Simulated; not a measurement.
Values are calculated unless marked as measured or tabulated.
Ionisation of the mendelevium ion Md3+, [Rn] 5f12, to Md4+, [Rn] 5f11, under several functionals. Scalar-relativistic Kohn-Sham, spin-unpolarised, spherical densities, point nucleus; a radial shooting solver on a logarithmic mesh with Libxc functionals.

| functional | E(Md3+) (hartree) | Exc (hartree) | IE (eV) | -e(HOMO) (eV) | <r> HOMO (bohr) | IE error (eV) |
|---|---|---|---|---|---|---|
| exchange-only B88 | -35648.1857 | -556.3368 | 42.766 | 34.379 | 1.035 | +2.766 |
| BLYP | -35653.6961 | -561.8790 | 43.976 | 35.565 | 1.034 | +3.976 |
| exchange-only PBE | -35645.8670 | -554.0401 | 42.766 | 34.385 | 1.036 | +2.766 |
| AM05 | -35636.1223 | -544.6266 | 44.253 | 35.815 | 1.032 | +4.253 |
| OLYP | -35663.3349 | -571.9625 | 44.585 | 36.098 | 1.028 | +4.585 |

NIST Atomic Spectra Database: 40.0 eV (semi-empirical). Closest: exchange-only PBE. The Delta-SCF values span 1.82 eV, the total energies 27.21 hartree. The highest occupied level is 5f. Spin polarisation and multiplet splitting are left out, so open shells lie too high by an amount that depends on their filling. Spin-orbit splitting is averaged out at the scalar-relativistic level.

Beside tabulated values, note that spin-unpolarised runs miss the spin-polarisation part of the exchange energy of open shells, and scalar-relativistic runs lack spin-orbit coupling.

Cost: 10 timed runs behind this needed 0.15 to 0.16 s of wall time each (median 0.15 s), on one thread (processor not recorded).
